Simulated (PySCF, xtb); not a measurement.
Al2(mu-H)2(H)4 (Al2H6), SMILES [AlH3].[AlH3] (of the two monomers; the molecule is their bridged dimer), neutral, multiplicity 1.

GFN2-xTB (xtb 6.7.1) at its own geometry gives an orbital gap of 3.97 eV and a dipole moment of 0.02 D.

Coordinates come from a B3LYP-D3(BJ)/def2-TZVP optimisation. The isomer is the one that the SMILES or the coordinates give; other isomers of the formula were not compared.

**Question.** What does PySCF with r2SCAN/def2-TZVPD give? (The exact figures need the calculation; the answer reports its results.)

**Answer.** gap 6.14 eV (levels -7.67 and -1.53 eV), dipole 0.00 D.
